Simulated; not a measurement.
Reactions of `CS[SiH](C)S`.

Calculated with an electronic-structure code (gas phase, PBE0-D4/def2-TZVP geometries, no zero-point term in ΔE). CCSD(T)/CBS is the MP2 limit (def2-TZVPP, def2-QZVPP) plus CCSD(T) − MP2 in def2-TZVPP, frozen cores. This one scheme is used for every species. Functionals use def2-TZVPP. B3LYP here is the variant with VWN-RPA as its local correlation; programs differ in this. For Ge, Se outer-core shells are correlated without core-valence functions, which leaves a few kJ/mol of doubt a bond. Scalar relativity is left out up to krypton. Each species was taken in one conformer, which may not be the lowest.

| reaction | B3LYP-D4 (eV) | PBE-D4 (eV) | ωB97X-V (eV) | CCSD(T)/CBS(def2) (eV) |
| --- | --- | --- | --- | --- |
| `CS[SiH](C)S` + CH₃NH₂ → `CN[SiH](C)S` + CH₃SH | 0.11 | 0.21 | 0.11 | 0.13 |
| `CS[SiH](C)S` + `C=C` → `C=C[SiH](C)S` + CH₃SH | 0.65 | 0.67 | 0.63 | 0.65 |
| `CS[SiH](C)S` + H₂Se → `C[SiH](S)[SeH]` + CH₃SH | 0.05 | 0.05 | 0.04 | 0.01 |
| `CS[SiH](C)S` + `BCOC` → `CBCOC` + `CS[SiH2]S` | -0.08 | -0.11 | -0.08 | -0.06 |
| `CS[SiH](C)S` + `[OH][Ge]([OH])([F])[Cl]` → `C[O][Ge]([OH])([F])[Cl]` + `C[SiH](S)S` | 0.41 | 0.47 | 0.41 | 0.46 |
| `CS[SiH](C)S` + `FCS` → `CSCF` + `C[SiH](S)S` | -0.09 | -0.09 | -0.11 | -0.10 |
| `CS[SiH](C)S` + H–F → `C[SiH](F)S` + CH₃SH | -0.81 | -0.65 | -0.84 | -0.75 |
| `CS[SiH](C)S` + `O[SiH2][SiH](O)F` → `CO[SiH2][SiH](O)F` + `CS[SiH2]S` | 1.02 | 1.08 | 1.03 | 1.10 |
| `CS[SiH](C)S` + H₂O → `C[SiH](O)S` + CH₃SH | -0.39 | -0.26 | -0.41 | -0.34 |

Largest T1 diagnostic: 0.012, for `O[SiH2][SiH](O)F`.

Wall-clock times of runs on species here (2 to 14 atoms): PBE-D4/def2-TZVPP single point (22 runs), 0.2 to 6 s each on 2 to 4 threads, plus one NVIDIA H100 GPU for one of the runs; PBE0-D4/def2-TZVP vibrational analysis (17 runs), 0.8 s to 6.3 min each on 2 to 4 threads. They ran on various AMD EPYC, Arm Neoverse and Intel Xeon processors (where recorded). Some hosts and some GPUs were shared with other jobs. The program was a development build.
